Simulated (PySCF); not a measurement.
Species: CH9PPbSi.
Numbering: `[SiH3:1][CH2:2][PbH2:3][PH2:4]` (hydrogens: H5, H6, H7 on Si1; H8, H9 on C2; H10, H11 on Pb3; H12, H13 on P4)

Theory: PBE0-D3(BJ)/def2-SVP geometry optimisation, gas phase, def2 core potentials past Kr (PySCF 2.14.0).

(1) Give the optimised bond lengths and angles.

Answers

(1) 
```json
{"bond": "Si1–C2", "length (Å)": "1.872"}
{"bond": "C2–Pb3", "length (Å)": "2.249"}
{"bond": "Pb3–P4", "length (Å)": "2.593"}
{"bond": "Si1–H5, Si1–H6, Si1–H7", "length (Å)": "1.497"}
{"bond": "C2–H8, C2–H9", "length (Å)": "1.101"}
{"bond": "Pb3–H10, Pb3–H11", "length (Å)": "1.768"}
{"bond": "P4–H12, P4–H13", "length (Å)": "1.430"}
```

Bonds in one row agree within 0.01 Å and their mean is given. A selection of angles:
```json
{"angle": "C2–Si1–H5", "degrees": "111.8"}
{"angle": "C2–Si1–H6", "degrees": "110.2"}
{"angle": "H5–Si1–H6", "degrees": "108.2"}
{"angle": "Si1–C2–Pb3", "degrees": "113.1"}
{"angle": "Si1–C2–H8", "degrees": "111.3"}
{"angle": "Pb3–C2–H8", "degrees": "106.1"}
{"angle": "H8–C2–H9", "degrees": "108.3"}
{"angle": "C2–Pb3–P4", "degrees": "105.7"}
{"angle": "C2–Pb3–H10", "degrees": "109.9"}
{"angle": "P4–Pb3–H10", "degrees": "108.9"}
{"angle": "P4–Pb3–H11", "degrees": "112.5"}
{"angle": "H10–Pb3–H11", "degrees": "110.0"}
{"angle": "Pb3–P4–H12", "degrees": "92.5"}
{"angle": "Pb3–P4–H13", "degrees": "93.7"}
{"angle": "H12–P4–H13", "degrees": "92.8"}
```

Torsions: Si1–C2–Pb3–P4 150°. The mirror-image conformer, all signs reversed, is as good.

Si1 (SiH3 silicon) is tetrahedral (angles from 108.1° to 111.8°). Pb3 (lead bonded to C, P and 2 H) is distorted tetrahedral (angles from 105.7° to 112.5°). P4 (three-coordinate phosphorus) is pyramidal (angles 93.7°, 92.8° and 92.5°, sum 278.9°, 0.90 Å off the plane of its three neighbours).

Point group: C1 (no symmetry element, even within 0.4 Å). Not checked by PBE0-D3(BJ)/def2-SVP frequencies. One conformer, not necessarily the lowest (Si1–C2–Pb3–P4 150°, C2–Pb3–P4–H 70° and 163°).

The PBE0-D3(BJ)/def2-SVP geometry optimisation behind this (13 atoms in its input) took 84 s on one thread of Arm Neoverse V2, with a peak memory of 0.52 GiB. The host was shared with other jobs.
